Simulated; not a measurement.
Species: Lv I. Configuration: [Rn] 5f14 6d10 7s1.5 7p4 7d0.5 (fractional occupations, a model configuration).

Method: Dirac Kohn-Sham, LDA (Slater exchange, Perdew-Wang correlation), spin-unpolarised, spherical densities, point nucleus; open shells fill j = l - 1/2 first; computed with a radial shooting solver on a logarithmic mesh with Libxc functionals.

Energy parts (hartree):
total: -52488.2385
kinetic: 81493.0881
electron-nucleus: -151601.3941
Hartree: 18355.4862
exchange-correlation: -735.4187

Orbitals (lengths in bohr, moments of r in powers of bohr; <r^-3> diverges for s and p1/2; r(max) is where P^2 peaks):
orbital  occ.  eigenvalue (hartree)      <r^2>  <r^-3>    r(max)   <1/r>
1s1/2       2             -7843.145  0.0001207       -  0.004637   215.5
2s1/2       2             -1624.730   0.001707       -   0.03185   58.45
2p1/2       2             -1573.641   0.001088       -   0.02023   57.84
2p3/2       4             -1079.933   0.002244   85010   0.03316   29.99
3s1/2       2             -438.7857    0.01146       -   0.09273   19.95
3p1/2       2             -416.6412    0.01001       -   0.08427   19.70
3p3/2       4             -296.3238    0.01605   23520    0.1092   12.28
3d3/2       4             -266.6186    0.01169    4274   0.08222   12.18
3d5/2       6             -247.2966    0.01318    2748   0.08812   11.21
4s1/2       2             -127.8705    0.05169       -    0.2061   8.347
4p1/2       2             -117.4963    0.05019       -    0.2009   8.174
4p3/2       4             -82.78417    0.07425    7008    0.2462   5.664
4d3/2       4             -68.22211    0.06997    1256    0.2322   5.500
4d5/2       6             -62.92197    0.07658   775.6    0.2434   5.150
4f5/2       6             -43.85293    0.06471   213.6    0.1976   4.943
4f7/2       8             -42.27470    0.06757   191.9    0.2024   4.814
5s1/2       2             -34.71406     0.1972       -    0.4088   3.838
5p1/2       2             -30.10636     0.2044       -    0.4126   3.699
5p3/2       4             -19.85936     0.2977    2062    0.4965   2.730
5d3/2       4             -13.62381     0.3302   338.2    0.5100   2.533
5d5/2       6             -12.23299     0.3614   204.2    0.5325   2.387
5f5/2       6              -4.78630     0.4663   43.79    0.5624   2.044
5f7/2       8              -4.47283     0.4884   38.69    0.5742   1.990
6s1/2       2              -7.14239     0.7823       -    0.7977   1.729
6p1/2       2              -5.42225     0.8814       -    0.8339   1.607
6p3/2       4              -3.07863      1.372   444.5     1.023   1.198
6d3/2       4              -1.15436      2.101   52.03     1.182  0.9612
6d5/2       6              -0.94794      2.406   29.60     1.250  0.8929
7s1/2     1.5              -0.87501      4.230       -     1.731  0.6765
7p1/2       2              -0.46848      6.018       -     1.969  0.5627
7p3/2       2              -0.21573      11.80   40.05     2.664  0.3905
7d3/2     0.5              -0.01590      147.4  0.3055     9.017  0.1177
7d5/2       0              -0.01479      166.2  0.1503     10.12  0.1075

The highest occupied level is 7d3/2 at -0.433 eV. The density falls to 0.001 e/bohr^3 at r = 4.75 bohr. Summed over all electrons, <r^2> = 161.9 bohr^2, which gives a Langevin (diamagnetic) susceptibility term of -128 x 10^-6 cm^3/mol.

The run behind this took 0.26 s of wall time on one thread (processor not recorded).
